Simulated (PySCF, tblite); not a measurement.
Isomers of C4H8NPSi, one GFN2-xTB conformer each. Single-point energies are computed at PBE0/pcSseg-1 (PySCF, gas phase, no added dispersion term), electronic only.

| SMILES | GFN2-xTB relative energy (kcal/mol) |
| --- | --- |
| N#C[C@H]1C[Si@H](P)C1 | 36.5 |
| Cn1ccpc1[SiH3] | 0.0 |

Conformers: `[N:1]#[C:2][C@H:3]1[CH2:4][Si@H:5]([PH2:6])[CH2:7]1` with C4–Si5–P6–H -177° and 90°, C2–C3–C4–Si5 107°, C3–C4–Si5–P6 119°, C4–Si5–C7–C3 -8°, C2–C3–C7–Si5 -107°.

**Question.** What does PBE0/pcSseg-1 give for the same structures?

**Answer.** 
```json
{"SMILES": "Cn1ccpc1[SiH3]", "PBE0/pcSseg-1 E (Eh)": "-842.26966", "PBE0/pcSseg-1 (kcal/mol)": "0.0", "GFN2-xTB (kcal/mol)": "0.0", "point group": "near Cs"}
{"SMILES": "N#C[C@H]1C[Si@H](P)C1", "PBE0/pcSseg-1 E (Eh)": "-842.24875", "PBE0/pcSseg-1 (kcal/mol)": "13.1", "GFN2-xTB (kcal/mol)": "36.5", "point group": "Cs"}
```

Both levels put the same isomer lowest. As drawn, the lower has an aromatic ring, which the higher lacks; the higher has a four-membered ring and a C≡N group, which the lower lacks.

**Question.** Which frontier levels, dipoles and rotational constants go with these structures?

**Answer.** 
| SMILES | HOMO (eV, PBE0/pcSseg-1) | LUMO (eV) | dipole (D) | A, B, C (MHz) |
| --- | --- | --- | --- | --- |
| Cn1ccpc1[SiH3] | -6.40 | -0.54 | 3.63 | 2601, 1744, 1063 |
| N#C[C@H]1C[Si@H](P)C1 | -7.98 | -0.38 | 3.87 | 5871, 830.9, 814.1 |

**Question.** What happens when harmonic zero-point energies from GFN2-xTB frequencies are added?

**Answer.** 
```
               SMILES  ZPE (kcal/mol)  electronic (kcal/mol)  with ZPE (kcal/mol)
       Cn1ccpc1[SiH3]            66.8                    0.0                  0.0
N#C[C@H]1C[Si@H](P)C1            66.5                   13.1                 12.9
```

The zero-point energies span 0.3 kcal/mol. The order is unchanged.

Wall time of the runs with 15 atoms in the input, where recorded: PBE0/pcSseg-1 NMR shielding in PySCF (2 runs), 21 to 54 s each. They ran on one thread of Arm Neoverse N1 (where recorded). The times give a sense of scale. Some hosts were shared with other jobs.
